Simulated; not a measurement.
Program: an electronic-structure code. Geometries: PBE0-D4/def2-TZVP. ΔE: electronic, gas phase. CCSD(T)/CBS is the MP2 limit (def2-TZVPP, def2-QZVPP) plus CCSD(T) − MP2 in def2-TZVPP, frozen cores. This one scheme is used for every species. DFT in def2-TZVPP. B3LYP here is the variant with VWN-RPA as its local correlation; programs differ in this. Each species was taken in one conformer, which may not be the lowest.

Consider the ligand exchange at the Si–N bond: `CCN[SiH2]Cl` + `N[SiH2][SiH3]` → `[SiH3][SiH2]N[SiH2]Cl` + `CCN`.

| level | ΔE (kcal/mol) | difference from CCSD(T)/CBS |
| --- | --- | --- |
| LDA (SPW92) | -0.4 | 1.0 |
| B97M-V | -1.1 | 0.3 |
| r2SCAN0-D4 | -1.2 | 0.2 |
| ωB97M-V | -1.2 | 0.2 |
| B2PLYP | -0.5 | 0.9 |
| PBE | -0.4 | 1.0 |
| revPBE | -0.2 | 1.2 |
| BLYP | 0.4 | 1.8 |
| B3LYP | 0.1 | 1.5 |
| r2SCAN0 | -1.0 | 0.4 |
| CAM-B3LYP | 0.0 | 1.4 |
| RPA@PBE/def2-TZVPP | -1.7 | -0.3 |
| HF/def2-TZVPP | -0.4 | 1.0 |
| SCS-MP2/def2-TZVPP | -1.2 | 0.2 |
| CCSD(T)/def2-TZVPP | -1.6 | -0.2 |
| HF/def2-QZVPP | -0.5 | 0.9 |
| CCSD(T)/CBS | -1.4 | 0 |

Largest T1 diagnostic among the species: 0.011.

The D4 term adds −1.1 kcal/mol with B3LYP and −0.6 kcal/mol with PBE0; it sums over pairs of atoms, weighted by their polarisabilities, and B3LYP, whose exchange is more repulsive, gets the larger term. Leaving LDA and LC-ωPBE aside and taking each functional with its dispersion term where it has one, the values, not all of them listed here, spread over 1.0 kcal/mol, from BHLYP-D4 to B2PLYP. In def2-TZVPP, CCSD(T) changes the Hartree–Fock value by −1.1 kcal/mol (the triples alone add −0.2 kcal/mol) and MP2 changes it by −0.9 kcal/mol.

CCSD(T)/CBS has its own doubt, a few kJ/mol and more with outer-core shells, so smaller differences from it don't rank the levels.

Wall times of runs on species here (10 to 13 atoms): BHLYP-D4/def2-TZVPP single point (4 runs), 1.1 to 7 s each on 2 to 4 threads; LC-wPBE/def2-TZVPP single point, 6.5 s on 2 threads; MP2/def2-QZVPP single point (3 runs), 8.5 to 43 s each on 2 to 4 threads; PBE0-D4/def2-TZVP vibrational analysis (3 runs), 47 s to 6.3 min each on 2 to 4 threads. The processor was Intel Xeon at 2.8 GHz (where recorded). Some hosts were shared with other jobs. The program was a development build.
